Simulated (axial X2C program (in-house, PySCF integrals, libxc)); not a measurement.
# Potential curves of GeAt⁺, two-component

Calculated with an in-house relativistic program for diatomic molecules. Two-component (2c) means X2C with spin–orbit coupling and atomic mean-field two-electron Coulomb and Gaunt terms. Basis: At dyall-cv3z [12s14p10d5f1g], Ge dyall-cv3z [9s9p7d4f1g] (cores contracted in-house); Gaussian nuclei, density fitting, unrestricted open shells. Masses: At 209.987 u, Ge 73.921 u.

State: Ω = 0 (closed shell). Energies in eV from the lowest point of each curve. Fits are polynomials in 1 − R0/R over 0.85 to 1.23 times the lowest point R0.

```
 R (Å)    PBE0  CCSD(T)    CCSD
2.1915  0.9929                 
2.2923  0.4035   0.4786  0.4529
2.3679  0.1556   0.2001  0.1828
2.4434  0.0311   0.0509  0.0423
2.5190  0.0000   0.0000  0.0000
2.6072  0.0514   0.0331  0.0432
2.6953  0.1702   0.1377  0.1576
2.8087  0.3889   0.3432  0.3737
2.9472  0.7133                 
3.1488  1.2256
```

Correlated methods: 10 electrons correlated (number of frozen shells: At 5 s, 4 p, 3 d, 1 f; Ge 3 s, 2 p, 1 d), 270 virtual spin orbitals or spinors in MP2, 90 natural virtuals in coupled cluster.

The state is one determinant whose occupation by symmetry is held fixed; it was picked as the lowest of a PBE0 search that is not exhaustive. The closed shell is kept restricted, so the energy runs too high when the bond is stretched far. CCSD and (T) use frozen natural virtuals with an MP2 correction for the truncation; (T) itself is uncorrected, so its De runs slightly low. The T1 diagnostic is large, a sign of multireference character. With the outer-core shells frozen, correlated bond lengths of heavy atoms tend to come out a few hundredths of an ångström too long. Coupled cluster ran on the points near the minimum only. MP2 and coupled cluster on one determinant become unreliable at the stretched end.

Problem. Fit the PBE0 curve near its minimum: give the equilibrium distance and the harmonic wavenumber.

Solution. At PBE0, 2c: Re = 2.511 Å, ωe ≈ 251 cm⁻¹; Be follows as 0.0489 cm⁻¹.

Problem. What are Re and ωe at the CCSD(T) level?

Solution. At CCSD(T), 2c: Re = 2.530 Å, ωe ≈ 248 cm⁻¹; Be follows as 0.0482 cm⁻¹.

Problem. What are Re and ωe at the CCSD level?

Solution. At CCSD, 2c: Re = 2.521 Å, ωe ≈ 253 cm⁻¹; Be follows as 0.0485 cm⁻¹.

Of two timed runs behind this (inputs of 2 atoms), the shorter needed 8.8 s of wall time and the longer 30 s, on one thread (processor not recorded).
